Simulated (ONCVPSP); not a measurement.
**Configuration tests for Cm (Z = 96) (ONCV)**

* Element: curium
* Generator: ONCVPSP 4.0.1
* Type: optimised norm-conserving Vanderbilt (ONCV)
* Functional: PBE
* Relativity: scalar-relativistic
* Frozen core: [Xe] 4f14 5d10
* Valence charge: 18
* Reference configuration: 5f7 6s2 6p6 6d2 7s1
* Partial waves: 6s+7s: rc 2.20 bohr, ncon 4, nbas 8, qcut 5.6 1/bohr, 2 projectors; 6p: rc 2.55 bohr, ncon 4, nbas 8, qcut 6.4 1/bohr, 1 projector; 6d: rc 2.55 bohr, ncon 3, nbas 6, qcut 3.4 1/bohr, 2 projectors, debl 1.9 Ha; 5f: rc 1.55 bohr, ncon 3, nbas 8, qcut 9.1 1/bohr, 3 projectors, debl 1.7 Ha
* Local potential: polynomial inside 1.35 bohr (lpopt 5, dvloc0 0 Ha)
* Core correction: none

Energies are relative to the spin-unpolarised reference configuration 5f7 6s2 6p6 6d2 7s1; without spin polarisation the order of configurations can differ from experiment.

```tsv
valence configuration	charge	ΔE all-electron (eV)	error AE − PS (meV)
5f7 6s2 6p6 6d1 7s1	+1	4.566	-1.9
5f7 6s2 6p6 6d1.5 7s1.5	0	-1.302	+1.0
```

Task: What are ΔE and the potential's error for 5f7 6s2 6p6 6d1 7s2?

Result: ΔE = -2.576 eV all-electron; the error (AE − PS) is +0.3 meV.

Task: What are ΔE and the potential's error for 5f7 6s2 6p6 6d1 7s0?

Result: ΔE = 17.398 eV all-electron; the error (AE − PS) is -6.6 meV.

Levels in the configuration 5f7 6s2 6p6 6d1 7s1:

```
level  all-electron (eV)  pseudo (eV)
   5f            -13.214      -13.220
   6s            -62.487      -62.458
   6p            -32.378      -32.370
   6d             -7.831       -7.833
   7s             -9.887       -9.885
```

Note: ghosts flagged at negative energy: s at -48.1 eV, p at -9.5 eV; GHOST(+) flagged for d at 150.3 eV. A true bound ghost makes a file unfit for plane-wave use.

The ONCVPSP run behind this needed 8.7 s (wall time) on one thread (processor not recorded).
